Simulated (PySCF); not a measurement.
Isomers of C5H11NOSi2, mass 157.038 u with the commonest isotopes. Method used: PBE0/pcSseg-1 in PySCF (dipole) on a GFN2-xTB geometry, gas phase. One conformer each, none proved a minimum here; rigid rotors.

Question: Order these by rotational constant B, smallest first.
A. `[CH2:1]=[C:2]([CH3:3])[Si@@H:4]1[CH2:5][Si@H:6]([NH2:7])[C:8]1=[O:9]` with C1–C2–Si4–C5 -131°, C5–Si6–N7–H 73° and -151°, C2–Si4–C5–Si6 -103°, Si4–C5–Si6–N7 99°, C5–Si6–C8–O9 -170°, C2–Si4–C8–Si6 106°
B. `[CH3:1][CH2:2][Si@@H:3]1[O:4][CH2:5][SiH2:6][C@@H:7]1[C:8]#[N:9]` with C1–C2–Si3–O4 -174°, C2–Si3–O4–C5 -142°, Si3–O4–C5–Si6 27°, O4–C5–Si6–C7 -19°, C5–Si6–C7–C8 130°
C. `Cc1ccoc1N([SiH3])[SiH3]`
D. `[CH:1]#[C:2][SiH2:3][O:4][Si@@:5]1([CH3:6])[CH2:7][CH2:8][NH:9]1` with C2–Si3–O4–Si5 -7°, Si3–O4–Si5–C6 -179°
E. `[CH:1]#[C:2][Si@@H:3]1[CH2:4][Si@@:5]([CH3:6])([NH:7][CH3:8])[O:9]1` with C4–Si5–N7–C8 -91°

Answer: E (674.2 MHz), A (834.2 MHz), D (906.1 MHz), B (1028 MHz), C (1079 MHz).

Question: Order these by dipole moment, smallest first.
A. `[CH3:1][CH2:2][Si@@H:3]1[O:4][CH2:5][SiH2:6][C@@H:7]1[C:8]#[N:9]` with C1–C2–Si3–O4 -174°, C2–Si3–O4–C5 -142°, Si3–O4–C5–Si6 27°, O4–C5–Si6–C7 -19°, C5–Si6–C7–C8 130°
B. `[CH2:1]=[C:2]([CH3:3])[Si@@H:4]1[CH2:5][Si@H:6]([NH2:7])[C:8]1=[O:9]` with C1–C2–Si4–C5 -131°, C5–Si6–N7–H 73° and -151°, C2–Si4–C5–Si6 -103°, Si4–C5–Si6–N7 99°, C5–Si6–C8–O9 -170°, C2–Si4–C8–Si6 106°
C. `c1(c(N([SiH3])[SiH3])occ1)C`
D. `[CH:1]#[C:2][SiH2:3][O:4][Si@@:5]1([CH3:6])[CH2:7][CH2:8][NH:9]1` with C2–Si3–O4–Si5 -7°, Si3–O4–Si5–C6 -179°
E. `[CH:1]#[C:2][Si@@H:3]1[CH2:4][Si@@:5]([CH3:6])([NH:7][CH3:8])[O:9]1` with C4–Si5–N7–C8 -91°

Answer: C (0.64 D), D (0.87 D), E (2.07 D), B (3.16 D), A (3.75 D).

Question: Order these by out-of-plane moment Σ m c² = (Ia + Ib − Ic)/2, largest first.
A. `[CH3:1][CH2:2][Si@@H:3]1[O:4][CH2:5][SiH2:6][C@@H:7]1[C:8]#[N:9]` with C1–C2–Si3–O4 -174°, C2–Si3–O4–C5 -142°, Si3–O4–C5–Si6 27°, O4–C5–Si6–C7 -19°, C5–Si6–C7–C8 130°
B. `[CH:1]#[C:2][SiH2:3][O:4][Si@@:5]1([CH3:6])[CH2:7][CH2:8][NH:9]1` with C2–Si3–O4–Si5 -7°, Si3–O4–Si5–C6 -179°
C. `[CH:1]#[C:2][Si@@H:3]1[CH2:4][Si@@:5]([CH3:6])([NH:7][CH3:8])[O:9]1` with C4–Si5–N7–C8 -91°
D. `N([SiH3])([SiH3])c1c(C)cco1`
E. `[CH2:1]=[C:2]([CH3:3])[Si@@H:4]1[CH2:5][Si@H:6]([NH2:7])[C:8]1=[O:9]` with C1–C2–Si4–C5 -131°, C5–Si6–N7–H 73° and -151°, C2–Si4–C5–Si6 -103°, Si4–C5–Si6–N7 99°, C5–Si6–C8–O9 -170°, C2–Si4–C8–Si6 106°

Answer: E (126.07 u·Å²), C (58.30 u·Å²), B (48.05 u·Å²), A (38.14 u·Å²), D (18.30 u·Å²).

```csv
SMILES,point group,Ia (u·Å²),Ib (u·Å²),Ic (u·Å²),κ,μa (D),μb (D),μc (D)
Cc1ccoc1N([SiH3])[SiH3],C1,313.92,468.25,745.57,-0.14,0.13,0.63,0.01
C#C[Si@@H]1C[Si@@](C)(NC)O1,C1,186.47,749.59,819.46,-0.95,1.09,0.10,1.75
CC[Si@@H]1OC[SiH2][C@@H]1C#N,C1,320.86,491.71,736.28,-0.23,2.30,2.53,1.53
C=C(C)[Si@@H]1C[Si@H](N)C1=O,C1,299.31,605.85,653.02,-0.87,0.72,2.85,1.14
C#C[SiH2]O[Si@@]1(C)CCN1,C1,309.63,557.78,771.31,-0.49,0.10,0.79,0.34
```

Run times: 5 timed runs behind this (PBE0/pcSseg-1 NMR shielding; inputs of 20 atoms) took 87 s to 2.4 min of wall time each (median 1.7 min), on one thread of Arm Neoverse N1 or Intel Xeon at 2.5 GHz. The hosts were shared with other jobs, which can slow a run.
